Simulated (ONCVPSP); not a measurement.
# aluminium ONCV: all-electron and pseudo phase curves

```
Element                 : Al (Z = 13)
Generator               : ONCVPSP 4.0.1
Type                    : optimised norm-conserving Vanderbilt (ONCV)
Functional              : PBE
Relativity              : scalar-relativistic
Frozen core             : [Ne]
Valence charge          : 3
Reference configuration : 3s1 (charge +2)
Partial waves           : 3s: rc 2.05 bohr, ncon 4, nbas 9, qcut 3.3 1/bohr, 2 projectors, debl 0.6 Ha; p scattering state at 0.39 Ha: rc 2.00 bohr, ncon 4, nbas 7, qcut 4.8 1/bohr, 2 projectors, debl 1.1 Ha; d scattering state at 0.16 Ha: rc 1.55 bohr, ncon 4, nbas 8, qcut 6.3 1/bohr, 2 projectors, debl 2.6 Ha
Local potential         : polynomial inside 1.50 bohr (lpopt 5, dvloc0 6 Ha)
Core correction         : Teter function, fcfact 5.25, rcfact 1.05
```

In the s channel the program set the typed energies aside and used -0.873, 0.250 Ha. In the p channel the program set the typed energies aside and used 0.050, 1.150 Ha.

The phase is arctan(r·R′/R) of the radial function R(r), unwrapped; energies in Ha, scanned from -2 to 5 Ha. A pole is an energy at which the radial function vanishes at the test radius. The pseudo phase is shifted by a multiple of π to meet the all-electron one at the reference energy, and phase errors are pseudo minus all-electron; the curves can meet again beyond the range given. Levels narrower than the energy grid can be missing from the lists of poles.

```tsv
channel	radius (bohr)	reference energy (Ha)	poles, all-electron	poles, pseudo	unbroken range about the reference energy with phases within 0.05 rad	phase error 1 Ha above the reference energy (rad)
s	2.08	-0.87	0.53	0.53	below 2.4	-0.000
p	2.03	0.05	1.09	1.09	below 2.8	-0.000
d	1.57	0.16	2.68	2.68	the whole range	+0.000
```

Phases in the s channel:

```json
{"E (Ha)": "-1.98", "all-electron": "0.933", "pseudo": "0.932"}
{"E (Ha)": "-1.80", "all-electron": "0.802", "pseudo": "0.801"}
{"E (Ha)": "-1.62", "all-electron": "0.602", "pseudo": "0.601"}
{"E (Ha)": "-1.44", "all-electron": "0.291", "pseudo": "0.290"}
{"E (Ha)": "-1.26", "all-electron": "-0.138", "pseudo": "-0.138"}
{"E (Ha)": "-1.08", "all-electron": "-0.572", "pseudo": "-0.572"}
{"E (Ha)": "-0.90", "all-electron": "-0.892", "pseudo": "-0.892"}
{"E (Ha)": "-0.72", "all-electron": "-1.101", "pseudo": "-1.101"}
{"E (Ha)": "-0.54", "all-electron": "-1.237", "pseudo": "-1.237"}
{"E (Ha)": "-0.36", "all-electron": "-1.333", "pseudo": "-1.333"}
{"E (Ha)": "-0.18", "all-electron": "-1.403", "pseudo": "-1.403"}
{"E (Ha)": "0.00", "all-electron": "-1.457", "pseudo": "-1.457"}
{"E (Ha)": "0.18", "all-electron": "-1.502", "pseudo": "-1.502"}
{"E (Ha)": "0.36", "all-electron": "-1.540", "pseudo": "-1.540"}
{"E (Ha)": "0.54", "all-electron": "-1.573", "pseudo": "-1.573"}
{"E (Ha)": "0.72", "all-electron": "-1.605", "pseudo": "-1.605"}
{"E (Ha)": "0.90", "all-electron": "-1.635", "pseudo": "-1.635"}
{"E (Ha)": "1.08", "all-electron": "-1.666", "pseudo": "-1.666"}
{"E (Ha)": "1.26", "all-electron": "-1.698", "pseudo": "-1.699"}
{"E (Ha)": "1.44", "all-electron": "-1.734", "pseudo": "-1.735"}
{"E (Ha)": "1.62", "all-electron": "-1.775", "pseudo": "-1.778"}
{"E (Ha)": "1.80", "all-electron": "-1.825", "pseudo": "-1.830"}
{"E (Ha)": "1.98", "all-electron": "-1.889", "pseudo": "-1.899"}
{"E (Ha)": "2.16", "all-electron": "-1.979", "pseudo": "-1.997"}
{"E (Ha)": "2.34", "all-electron": "-2.112", "pseudo": "-2.151"}
{"E (Ha)": "2.52", "all-electron": "-2.330", "pseudo": "-2.414"}
{"E (Ha)": "2.70", "all-electron": "-2.704", "pseudo": "-2.878"}
{"E (Ha)": "2.88", "all-electron": "-3.249", "pseudo": "-3.477"}
{"E (Ha)": "3.06", "all-electron": "-3.742", "pseudo": "-3.916"}
{"E (Ha)": "3.24", "all-electron": "-4.046", "pseudo": "-4.163"}
{"E (Ha)": "3.42", "all-electron": "-4.224", "pseudo": "-4.307"}
{"E (Ha)": "3.60", "all-electron": "-4.335", "pseudo": "-4.399"}
{"E (Ha)": "3.78", "all-electron": "-4.410", "pseudo": "-4.462"}
{"E (Ha)": "3.96", "all-electron": "-4.464", "pseudo": "-4.509"}
{"E (Ha)": "4.14", "all-electron": "-4.505", "pseudo": "-4.545"}
{"E (Ha)": "4.32", "all-electron": "-4.537", "pseudo": "-4.575"}
{"E (Ha)": "4.50", "all-electron": "-4.564", "pseudo": "-4.599"}
{"E (Ha)": "4.68", "all-electron": "-4.586", "pseudo": "-4.620"}
{"E (Ha)": "4.86", "all-electron": "-4.605", "pseudo": "-4.639"}
```

The ONCVPSP run behind this took 2.7 s (wall time) on one thread (processor not recorded).
